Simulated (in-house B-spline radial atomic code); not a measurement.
Removing one electron from the hassium ion Hs⁹⁸⁺

Closed shell [He] 2s2 2p6. Computed with a B-spline radial code for spherical atoms: Koopmans values of Dirac-Hartree-Fock plus a diagonal self-energy, in second order or with its direct term screened (direct RPA, with the hole-particle interaction, or full time-dependent Hartree-Fock), linearised in energy; no-pair Dirac-Coulomb Hamiltonian, finite nucleus. Shifts add to the Koopmans value (the ΔSCF shift is orbital relaxation alone); the final value takes TDHF screening with Breit and QED.

Command:
```bash
python run_mb.py task.json out
```
Settings (nuclear radius in fm, box in bohr, cutoff in hartree):
```
basis_form          2
Z                   108
core_configuration  [He] 2s2 2p6
rms_radius          5.96664
mass_number         269
speed_of_light      137.036
box_radius          1.598
lmax                7
intervals           54
virtual_cutoff      46656.0
```

Time taken, with all properties: 2.1 s on 1 thread of Intel(R) Xeon(R) 6975P-C, with other jobs on the host.

Energies in eV:

| subshell | Koopmans | ΔSCF shift | second order | direct RPA | hole-particle | TDHF | Breit + QED | final |
| --- | --- | --- | --- | --- | --- | --- | --- | --- |
| 2p3/2 | 36025.60 | -3.124 | ? | ? | ? | ? | ? | ? |
| 2p1/2 | 45132.19 | -7.439 | -4.838 | -4.457 | -4.641 | -4.676 | -200.800 | 44926.72 |
| 2s1/2 | 45991.67 | -4.062 | -5.013 | -4.683 | -4.887 | -4.913 | -194.434 | 45792.33 |

(1) What does the self-energy do to 2p3/2?

Answers

(1) It shifts the removal energy by -1.305 eV in second order, -1.179 with direct RPA, -1.248 with the hole-particle term and -1.258 with TDHF screening (quasi-particle weight 1.000); Breit and QED add -88.771 eV. The final value is 35935.57 eV, against 35900 ± 500 eV (NIST, tabulated theory).
